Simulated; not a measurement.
Reactions of CH$_{7}$B$_{2}$ClSi, SMILES `CB(Cl)B[SiH3]`.

Gas-phase electronic energies from the program, PBE0-D4/def2-TZVP geometries. CBS: MP2 limit from def2 TZ/QZ plus the TZ coupled-cluster correction, frozen cores. This one scheme is used for every species. For Mg, Se outer-core shells are correlated without core-valence functions, which leaves a few kJ/mol of doubt a bond. Scalar relativity is left out up to krypton. One conformer a species, not always the lowest.

**Question.** Order these by ΔE at CCSD(T)/CBS, lowest first. (An estimate is asked.)
A. `CB(Cl)B[SiH3]` + `CCB[SeH]` → `CCBB[SiH3]` + `CB(Cl)[SeH]`
B. `CB(Cl)B[SiH3]` + `CNC` → `CN(C)B[SiH3]` + `CBCl`
C. `CB(Cl)B[SiH3]` + `OCO[SiH3]` → `CB(Cl)O[SiH3]` + `OCB[SiH3]`
D. `CB(Cl)B[SiH3]` + `C=C1CC1` → `C=C1CC1[SiH3]` + `BB(C)Cl`
E. `CB(Cl)B[SiH3]` + `N=C=O` → `O=C=N[SiH3]` + `BB(C)Cl`
F. `CB(Cl)B[SiH3]` + `[CH3][Mg][OH]` → `[CH3][Mg][O][SiH3]` + `BB(C)Cl`
G. `CB(Cl)B[SiH3]` + `COCO` → `OCOB[SiH3]` + `CB(C)Cl`
H. `CB(Cl)B[SiH3]` + `OCS` → `[SiH3]BOCS` + `CBCl`

**Answer.** G (-230.4 kJ/mol), C (-198.5 kJ/mol), B (-165.2 kJ/mol), H (-150.6 kJ/mol), F (-129.7 kJ/mol), E (-90.7 kJ/mol), D (-11.3 kJ/mol), A (+13.4 kJ/mol).

Largest T1 diagnostic: 0.018, for `N=C=O`.

Wall times of runs on species here (4 to 15 atoms): PBE0-D4/def2-TZVP relaxation (22 runs), 9 to 64 s each; PBE0-D4/def2-TZVP vibrational analysis (16 runs), 16 s to 3.1 min each. They ran on 2 to 4 threads of various AMD EPYC, Arm Neoverse and Intel Xeon processors (where recorded). Some hosts were shared, and the program was a development build.
